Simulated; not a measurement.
The numbers below are computed, except where a source is named.
Tl4+, 77 electrons, occupied as [Xe] 4f14 5d8 6d1 (not the ground configuration).

Code: a radial shooting solver on a logarithmic mesh with Libxc functionals. Model: scalar-relativistic Kohn-Sham, LDA (Slater exchange, VWN5 correlation), spin-polarised, spherical densities, point nucleus; open shells are filled with parallel spins first (spin-orbit coupling, left out, can overturn this in heavy ions).

Energy parts (eV):
part                       energy
total                  -550474.41
kinetic                 620089.97
electron-nucleus      -1369094.65
Hartree                 208475.29
exchange-correlation     -9945.01

Orbitals (lengths in bohr, moments of r in powers of bohr; <r^-3> diverges for s and p1/2; r(90%) holds 90 % of the orbital's charge):
orbital  occ.  eigenvalue (eV)      <r^2>  <r^-3>   <1/r>  r(90%)
1s up       1        -85627.05  0.0003690       -   99.46  0.0299
1s down     1        -85627.04  0.0003690       -   99.46  0.0299
2s up       1        -15293.09   0.005608       -   23.34   0.107
2s down     1        -15292.87   0.005608       -   23.34   0.107
2p up       3        -13164.30   0.004757   28130   20.59   0.102
2p down     3        -13164.11   0.004757   28130   20.59   0.102
3s up       1        -3692.387    0.03611       -   8.648   0.261
3s down     1        -3692.271    0.03611       -   8.648   0.261
3p up       3        -3079.897    0.03731    6494   7.846   0.268
3p down     3        -3079.774    0.03731    6494   7.846   0.268
3d up       5        -2444.905    0.03089   795.0   7.373   0.252
3d down     5        -2444.734    0.03089   795.0   7.373   0.252
4s up       1        -866.5907     0.1732       -   3.722   0.562
4s down     1        -866.3629     0.1732       -   3.722   0.562
4p up       3        -665.7781     0.1984    1589   3.349   0.606
4p down     3        -665.5488     0.1984    1589   3.349   0.605
4d up       5        -430.5469     0.2235   171.3   3.008   0.655
4d down     5        -430.2785     0.2233   171.3   3.009   0.655
5s up       1        -186.4091     0.8507       -   1.562    1.24
5s down     1        -185.1619     0.8482       -   1.566    1.24
4f up       7        -170.0188     0.2622   34.22   2.607   0.744
4f down     7        -169.6791     0.2613   34.28   2.609   0.743
5p up       3        -130.7543      1.110   296.2   1.342    1.43
5p down     3        -129.3201      1.107   297.8   1.345    1.43
5d up       5         -67.4865      1.839   21.70   1.026    1.88
5d down     3         -65.9378      1.840   21.75   1.027    1.88
6d up       1         -25.1255      11.50   3.598  0.3987    4.56
6d down     0         -23.8569      11.90   3.497  0.3929    4.66

The highest occupied level is 6d up at -25.125 eV. Summed over all electrons, <r^2> = 42.65 bohr^2, which gives a Langevin (diamagnetic) susceptibility term of -33.8 x 10^-6 cm^3/mol. Spin moment in Bohr magnetons: 3.

Run time: the calculation behind this took 0.34 s of wall time on one thread (processor not recorded).
